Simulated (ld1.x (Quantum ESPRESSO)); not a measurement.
Building the RRKJ potential for I (LDA (PZ), scalar-relativistic).

| Quantity | Value |
| --- | --- |
| Element | iodine |
| Generator | ld1.x (Quantum ESPRESSO) 7.5 |
| Type | norm-conserving RRKJ (Kleinman–Bylander form) |
| Functional | LDA (PZ) |
| Relativity | scalar-relativistic |
| Frozen core | [Kr] |
| Valence charge | 17 |
| Reference configuration | 4d10 5s2 5p3 (charge +2) |
| Partial waves | 5p (bound): rc 1.95 bohr; 4d (bound): rc 1.30 bohr; 5s (bound): rc 1.60 bohr |
| Local potential | the s channel |
| Core correction | a·sin(br)/r model core inside 0.80 bohr |

All-electron outer shells of the reference configuration (LDA (PZ), scalar-relativistic, ld1.x):

```tsv
shell	level (eV)	outermost node (bohr)	outermost maximum (bohr)
4p	-147.76	0.37	0.72
4d	-70.66	0.35	0.78
5s	-36.32	0.88	1.66
5p	-24.73	0.96	1.92
```

Question: Is a potential produced?

Answer: No. ld1.x (Quantum ESPRESSO) 7.5 stopped with "compute_phi: phi has nodes before r_c": the RRKJ expansion in Bessel functions gave a pseudo-wave with a node inside its radius. Before that it printed "This function has    1 nodes for 0 < r <    1.973".

The run behind this lasted 0.11 s of wall time on one thread (processor not recorded).
